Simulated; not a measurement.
Compounds of B with 3 ligands, in which OCH3 is traded for H. Quantity: electronic atomisation energy to ground-state atoms, in kcal/mol. Structures are relaxed separately at B3LYP-D3(BJ)/def2-TZVP, one conformer each, not searched for the lowest. Valence correlation only, unless marked. UHF or UKS for open shells. No spin-orbit coupling. Non-relativistic. CBS(X,Y): correlation extrapolated as X^-3; Hartree-Fock from the larger set. The bracket is a focal-point correction in the basis named. The first level has limits of its own: it lacks core correlation, which all-electron functionals hold.

```tsv
n(H)	species (SMILES)	RI-MP2/CBS(cc-pVTZ,cc-pVQZ)+[CCSD(T)-MP2]/cc-pVDZ	PBE/def2-TZVPD	wB97X-V/def2-TZVPD
0	COB(OC)OC	1581.5	1603.2	1577.4
1	COBOC	?	?	?
2	BOC	719.2	726.5	718.2
3	B (BH3)	281.3	278.2	282.4
```

**Question.** Fit a straight line through the known rows at each level by least squares, predict the withheld row (n(H) = 1), and compare with the run.

**Answer.** 
- The known rows have mean n(H) = 1.66667 and Σ(n(H) - mean)² = 4.6667.
- RI-MP2/CBS(cc-pVTZ,cc-pVQZ)+[CCSD(T)-MP2]/cc-pVDZ: mean 860.667, Σ(n(H) - mean)(y - mean) = -2021.033, slope -433.075 kcal/mol a step; the line gives 860.667 + (-433.075)×(1 - 1.66667) = 1149.4; the run gives 1152.3, +2.9 from the line, whose largest residual on the known rows is 2.9.
- PBE/def2-TZVPD: mean 869.300, Σ(n(H) - mean)(y - mean) = -2058.900, slope -441.190 kcal/mol a step; the line gives 869.300 + (-441.190)×(1 - 1.66667) = 1163.4; the run gives 1167.8, +4.4 from the line, whose largest residual on the known rows is 4.3.
- wB97X-V/def2-TZVPD: mean 859.333, Σ(n(H) - mean)(y - mean) = -2013.067, slope -431.368 kcal/mol a step; the line gives 859.333 + (-431.368)×(1 - 1.66667) = 1146.9; the run gives 1149.8, +2.9 from the line, whose largest residual on the known rows is 2.7.
- PBE minus the first level along the series: +21.7, +15.5, +7.3, -3.1 kcal/mol.
